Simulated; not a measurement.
An input meant for `c1ccc(-c2ccc(-c3ccc(-c4ccc(-c5ccc(-c6ccc(-c7ccc(-c8ccc(-c9ccccc9)cc8)cc7)cc6)cc5)cc4)cc3)cc2)cc1` (charge 0, singlet; with a point charge).

```yaml
crystal:
  periodic: [false, false, false]
  atoms:
    - {symbol: C, position_ang: [-18.793345, 0.130696, 0.223939]}
    - {symbol: C, position_ang: [-18.101619, -0.592098, -0.761852]}
    - {symbol: C, position_ang: [-16.700624, -0.596627, -0.781299]}
    - {symbol: C, position_ang: [-15.956728, 0.120857, 0.184544]}
    - {symbol: C, position_ang: [-14.474049, 0.115548, 0.164075]}
    - {symbol: C, position_ang: [-13.723360, 0.154813, 1.361643]}
    - {symbol: C, position_ang: [-12.325926, 0.148810, 1.342506]}
    - {symbol: C, position_ang: [-11.608109, 0.104458, 0.124706]}
    - {symbol: C, position_ang: [-10.127358, 0.098011, 0.104637]}
    - {symbol: C, position_ang: [-9.409126, -0.584711, -0.904223]}
    - {symbol: C, position_ang: [-8.011949, -0.591413, -0.922822]}
    - {symbol: C, position_ang: [-7.261019, 0.083170, 0.067450]}
    - {symbol: C, position_ang: [-5.780633, 0.073995, 0.049334]}
    - {symbol: C, position_ang: [-5.060559, 0.045290, -1.167216]}
    - {symbol: C, position_ang: [-3.663422, 0.036190, -1.183860]}
    - {symbol: C, position_ang: [-2.913708, 0.053490, 0.015072]}
    - {symbol: C, position_ang: [-1.433247, 0.041240, -0.002072]}
    - {symbol: C, position_ang: [-0.715195, -0.618094, -1.026315]}
    - {symbol: C, position_ang: [0.681927, -0.631157, -1.041587]}
    - {symbol: C, position_ang: [1.433779, 0.013453, -0.032415]}
    - {symbol: C, position_ang: [2.914249, -0.003039, -0.046515]}
    - {symbol: C, position_ang: [3.659572, -0.021549, 1.154872]}
    - {symbol: C, position_ang: [5.056658, -0.040375, 1.142169]}
    - {symbol: C, position_ang: [5.780235, -0.037738, -0.072655]}
    - {symbol: C, position_ang: [7.260895, -0.056686, -0.085732]}
    - {symbol: C, position_ang: [7.995473, 0.608498, -1.094533]}
    - {symbol: C, position_ang: [9.392716, 0.591912, -1.105378]}
    - {symbol: C, position_ang: [10.126946, -0.093553, -0.110114]}
    - {symbol: C, position_ang: [11.607695, -0.112366, -0.122175]}
    - {symbol: C, position_ang: [12.352649, 0.991690, -0.597562]}
    - {symbol: C, position_ang: [13.750101, 0.973949, -0.607987]}
    - {symbol: C, position_ang: [14.473795, -0.148270, -0.143593]}
    - {symbol: C, position_ang: [15.956481, -0.166727, -0.154280]}
    - {symbol: C, position_ang: [16.685866, 0.487695, -1.174176]}
    - {symbol: C, position_ang: [18.086769, 0.470838, -1.184209]}
    - {symbol: C, position_ang: [18.793932, -0.202008, -0.174440]}
    - {symbol: C, position_ang: [18.084665, -0.857159, 0.845464]}
    - {symbol: C, position_ang: [16.683786, -0.839350, 0.855204]}
    - {symbol: C, position_ang: [13.729256, -1.252211, 0.331532]}
    - {symbol: C, position_ang: [12.331809, -1.234870, 0.342064]}
    - {symbol: C, position_ang: [9.392355, -0.760288, 0.897526]}
    - {symbol: C, position_ang: [7.995219, -0.741081, 0.910332]}
    - {symbol: h, position_ang: [5.034931, -0.016700, -1.274089]}
    - {symbol: C, position_ang: [3.637727, -0.001732, -1.261311]}
    - {symbol: C, position_ang: [0.716056, 0.673326, 0.991641]}
    - {symbol: C, position_ang: [-0.681022, 0.687300, 1.005979]}
    - {symbol: C, position_ang: [-3.634282, 0.081756, 1.231533]}
    - {symbol: C, position_ang: [-5.031360, 0.092717, 1.248300]}
    - {symbol: C, position_ang: [-7.979002, 0.765979, 1.076360]}
    - {symbol: C, position_ang: [-9.376158, 0.773700, 1.094064]}
    - {symbol: C, position_ang: [-12.359425, 0.065930, -1.072923]}
    - {symbol: C, position_ang: [-13.756886, 0.070766, -1.053657]}
    - {symbol: C, position_ang: [-16.668465, 0.843590, 1.170464]}
    - {symbol: C, position_ang: [-18.069446, 0.848631, 1.190054]}
    - {symbol: H, position_ang: [-19.893814, 0.134572, 0.239253]}
    - {symbol: H, position_ang: [-18.658575, -1.166229, -1.519028]}
    - {symbol: H, position_ang: [-16.169334, -1.189470, -1.541819]}
    - {symbol: H, position_ang: [-14.247881, 0.152012, 2.329353]}
    - {symbol: H, position_ang: [-11.775957, 0.140903, 2.295863]}
    - {symbol: H, position_ang: [-9.959058, -1.154065, -1.668613]}
    - {symbol: H, position_ang: [-7.487396, -1.165603, -1.701343]}
    - {symbol: H, position_ang: [-5.609241, 0.069222, -2.120782]}
    - {symbol: H, position_ang: [-3.138450, 0.053341, -2.150737]}
    - {symbol: H, position_ang: [-1.265172, -1.164824, -1.806963]}
    - {symbol: H, position_ang: [1.205376, -1.186631, -1.834281]}
    - {symbol: H, position_ang: [3.130273, -0.041448, 2.119471]}
    - {symbol: H, position_ang: [5.603047, -0.038584, 2.097357]}
    - {symbol: H, position_ang: [7.458417, 1.166451, -1.876590]}
    - {symbol: H, position_ang: [9.930121, 1.107211, -1.915966]}
    - {symbol: H, position_ang: [11.824446, 1.897688, -0.931803]}
    - {symbol: H, position_ang: [14.296234, 1.866350, -0.949986]}
    - {symbol: H, position_ang: [16.143026, 0.994474, -1.986478]}
    - {symbol: H, position_ang: [18.631615, 0.980292, -1.993916]}
    - {symbol: H, position_ang: [19.894376, -0.215846, -0.182279]}
    - {symbol: H, position_ang: [18.628177, -1.379997, 1.647503]}
    - {symbol: H, position_ang: [16.140051, -1.332704, 1.675150]}
    - {symbol: H, position_ang: [14.257758, -2.158340, 0.664967]}
    - {symbol: H, position_ang: [11.786107, -2.127285, 0.684645]}
    - {symbol: H, position_ang: [9.930017, -1.289359, 1.699008]}
    - {symbol: H, position_ang: [7.457391, -1.285371, 1.701419]}
    - {symbol: H, position_ang: [5.563631, -0.031631, -2.239084]}
    - {symbol: H, position_ang: [3.091539, 0.031272, -2.216092]}
    - {symbol: H, position_ang: [1.266845, 1.218349, 1.772971]}
    - {symbol: H, position_ang: [-1.203654, 1.244430, 1.797974]}
    - {symbol: H, position_ang: [-3.086685, 0.056569, 2.185585]}
    - {symbol: H, position_ang: [-5.557278, 0.076317, 2.214754]}
    - {symbol: H, position_ang: [-7.428433, 1.334434, 1.841009]}
    - {symbol: H, position_ang: [-9.900148, 1.348622, 1.872373]}
    - {symbol: H, position_ang: [-11.835830, 0.069630, -2.041041]}
    - {symbol: H, position_ang: [-14.307777, 0.077680, -2.006595]}
    - {symbol: H, position_ang: [-16.112151, 1.432659, 1.915892]}
    - {symbol: H, position_ang: [-18.601163, 1.426433, 1.962385]}
basis:
  gaussian: {orbitals: "6-31G*", fitting: {mean_field: def2-universal-jkfit}, point_charges: [{charge: -1.00, position_ang: [23.411, -0.785, -0.519]}]}
magnetization: {spin_polarized: true, initial_magnetization: 0}
hamiltonian: {xc: {name: revPBE}}
```

```sh
$ dft run in.yaml --threads 4 --pin off --events-out ev --progress --plain --max-ram 66560MiB --backend cuda --devices 0, --max-vram 37GiB
```

It prints (some lines left out):

```
Error: YAML parse error: error: line 46 column 16: `h` is not an element symbol (H … Og, case-exact)
44 |     - {symbol: C, position_ang: [9.392355, -0.760288, 0.897526]}
45 |     - {symbol: C, position_ang: [7.995219, -0.741081, 0.910332]}
46 |     - {symbol: h, position_ang: [5.034931, -0.016700, -1.274089]}
47 |     - {symbol: C, position_ang: [3.637727, -0.001732, -1.261311]}
48 |     - {symbol: C, position_ang: [0.716056, 0.673326, 0.991641]}
```

**Question.** What is wrong with this run?

**Answer.** An element symbol is wrong. The program refused the input.

The calculation behind this (92 atoms in its input) lasted 0.05 s of wall time on one NVIDIA H100 GPU, with 4 threads of AMD EPYC 7R13. The host and GPU were shared with other jobs. The program was a development build.
